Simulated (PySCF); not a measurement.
A GIAO shielding run with PySCF 2.14.0 with density-fitted response routines (density fitting, scalar relativity only through the core potential, gas phase) on B(TeMe2)H3 (SMILES [H]B([H])([H])<-[Te](C)C):

```
{"job": {"kind": "nmr", "xc": "PBE0", "basis": {"default": "pcSseg-1", "Te": "def2-TZVP"}}, "charge": 0, "multiplicity": 1}
B      0.651689     0.893509    -1.643507
Te     0.539130     0.754447     0.615378
C      0.974480    -1.328580     0.838425
C     -1.576029     0.503923     0.817193
H      0.420501    -1.873545     0.063095
H      0.696074    -1.668013     1.844233
H      2.053527    -1.457828     0.682048
H     -1.906986    -0.201799     0.044242
H     -1.820673     0.140878     1.823516
H     -2.040915     1.483831     0.646531
H      1.851686     0.810945    -1.854119
H      0.177815     1.997929    -1.861157
H     -0.020289    -0.055698    -2.015879
```

Hardware: 1 thread of an Arm Neoverse V2, shared host. The job also computes population analyses, field gradients.

(1) How large is the calculation?

(2) How long does it take?

(3) And these other runs on the same molecule and hardware: GIAO shielding at KT2/pcSseg-1 (def2-TZVP on Te)?

Results:

(1) 50 electrons, 146 basis functions and 728 auxiliary functions.

(2) 12 s of wall time, with 13 SCF cycles and 5 response iterations. Times on a shared host scatter by some tens of per cent.

(3) KT2/pcSseg-1 (def2-TZVP on Te): 146 functions, 17 s.
